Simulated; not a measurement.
Input:

Input:
```yaml
crystal:
  periodic: [false, false, false]
  atoms:
    - {symbol: B, position_ang: [0.11956204, 0.20438511, 0.05739984]}
    - {symbol: H, position_ang: [-1.03969664, -0.32502172, 0.16632257]}
    - {symbol: H, position_ang: [-0.18756538, -0.93286924, 0.55573881]}
    - {symbol: H, position_ang: [0.62945182, 0.23596541, -1.00906060]}
basis:
  gaussian:
    orbitals: def2-SVP
hamiltonian:
  xc: {name: PBE0}
magnetization: {spin_polarized: true, initial_magnetization: 2}
```

Q: What final total energy does it print?

A: -26.40670 Eh (unrestricted PBE0/def2-SVP), for the triplet of BH3 that the input sets (⟨S²⟩ = 2.003), not the singlet ground state. The basis has 29 functions.
